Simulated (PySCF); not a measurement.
Cu(CO)(N(SiH3)2), CH₆CuNOSi₂ (singlet state).
Structure used (PBE0-D3(BJ)/def2-SVP), in Å, numbered top down from 1:
```
atom  x, y, z in Å
Cu1    0.0023    0.0001    1.6293
C2    -0.0212    0.0016    3.4381
O3    -0.0393    0.0079    4.5679
N4     0.0260   -0.0056   -0.2012
Si5    0.0466    1.5240   -1.0035
Si6   -0.0075   -1.5438   -0.9869
H7     1.2450    1.7065   -1.8901
H8     0.0829    2.6232    0.0198
H9    -1.1648    1.7594   -1.8591
H10   -1.2177   -1.7384   -1.8547
H11   -0.0287   -2.6316    0.0490
H12    1.1919   -1.7860   -1.8576
```

Computed, not measured: delta-SCF UKS SCAN, pcX-2 on the ionised atom (unc-x2c-TZVPall on a metal), pcseg-1 elsewhere, spin-free X2C in PySCF 2.14.0. Each 1s hole has a ground state of its own, since the core basis sits on the ionised atom alone.

```tsv
ionised atom	basis functions	E(ground) (Eh)	binding energy (eV)
N4	170	-2403.85704	402.884
Si5	181	-2403.89793	1846.338
```

Problem. Fill in the total energy of each core-ionised state.

Solution. With binding energy = E(ionised) − E(ground) and 27.2114 eV a hartree:

```tsv
atom	binding energy (Eh)	E(ionised) (Eh)
N4	14.8057	-2389.0513
Si5	67.8517	-2336.0463
```

Problem. How much do the ground-state energies differ, and what would follow from using one of them for all holes?

Solution. They run from -2403.8979 Eh (core basis on Si5) to -2403.8570 Eh (on N4), 0.0409 Eh or 1.11 eV apart, though the state is the same; only basis and grid differ. Pairing the ion of N4 with the ground state of Si5 would put its binding energy 1.11 eV too high.

Only 1s holes are shown. The first atom of each set that the bonding makes equivalent was ionised and stands for the set. Geometry: PBE0-D3(BJ)/def2-SVP; no solvent, vibrations or thermal averaging. Metal 2p energies of this one-determinant scheme are less reliable than its 1s energies.

Time and hardware: the PySCF run behind this (12 atoms in its input) took 66 s (wall time) on one thread of Arm Neoverse V1, with a peak memory of 0.64 GiB. The host was shared, so the time is rough.
